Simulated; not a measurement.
Species: Pu LXXI. Configuration: [Ar] 3d6 (the NIST ground configuration). All-electron calculation, Dirac Kohn-Sham, PBE, spin-unpolarised, spherical densities, point nucleus; open shells are shared between the two j in proportion to 2j + 1. Program: a radial shooting solver on a logarithmic mesh with Libxc functionals.

Normalised radial functions P(r) = r R(r) (large component), r in bohr:

r           2p3/2    3p3/2
0.0009127  0.0199   0.0114
0.001133   0.0295   0.0169
0.001406   0.0437   0.0250
0.001745   0.0645   0.0369
0.002165   0.0950   0.0542
0.002688   0.1391   0.0793
0.003336   0.2026   0.1154
0.00414    0.2929   0.1665
0.005138   0.4197   0.2380
0.006377   0.5949   0.3363
0.007914   0.8317   0.4680
0.009822   1.1436   0.6391
0.01219    1.5401   0.8521
0.01513    2.0216   1.1017
0.01878    2.5711   1.3685
0.0233     3.1451   1.6118
0.02892    3.6670   1.7635
0.0359     4.0299   1.7301
0.04455    4.1177   1.4100
0.05529    3.8467   0.7351
0.06862    3.2187  -0.2680
0.08517    2.3523  -1.4234
0.1057     1.4559  -2.4117
0.1312     0.7342  -2.8851
0.1628     0.2877  -2.6721
0.2021     0.0825  -1.9274
0.2508     0.0161  -1.0549
0.3113     0.0020  -0.4180
0.3863     0.0001  -0.1120
0.4794     0.0000  -0.0186

2p3/2: eigenvalue -23059 eV, 0 radial nodes, <r> = 0.0543 bohr, 90 % of the charge inside 0.0882 bohr. 3p3/2: eigenvalue -9131.8 eV, 1 radial node at r = 0.0651 bohr, <r> = 0.145 bohr, 90 % of the charge inside 0.216 bohr.

Cost: the calculation behind this needed 0.1 s (wall time) on one thread (processor not recorded).
